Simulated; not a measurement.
Polarisability of the neptunium ion Np+, [Rn] 5f4 6d1 7s1, at imaginary frequency. Method: scalar-relativistic Kohn-Sham, LB94 model potential, spin-unpolarised, spherical densities, finite nucleus; Fermi nuclear charge, rms radius 5.7436 fm; computed with a radial shooting solver on a logarithmic mesh with Libxc functionals. Response by self-consistent Sternheimer equations with the Hartree and adiabatic LDA kernel, the relativistic mass of each level held fixed and spin-orbit coupling left out.

| w (hartree) | alpha1(iw) (bohr^3) |
|---|---|
| 0.00266 | 52.10 |
| 0.0143 | 51.85 |
| 0.0360 | 50.53 |
| 0.0697 | 46.80 |
| 0.118 | 39.88 |
| 0.186 | 31.00 |
| 0.280 | 22.57 |
| 0.413 | 15.98 |
| 0.605 | 11.19 |
| 0.892 | 7.628 |
| 1.35 | 4.867 |
| 2.12 | 2.781 |
| 3.59 | 1.356 |
| 6.94 | 0.5049 |
| 17.5 | 0.1132 |

Static values: alpha1 = 52.11 bohr^3 (7.721 angstrom^3; uncoupled 87.81).

Time and hardware: the run behind this took 4.5 s on one thread (processor not recorded).
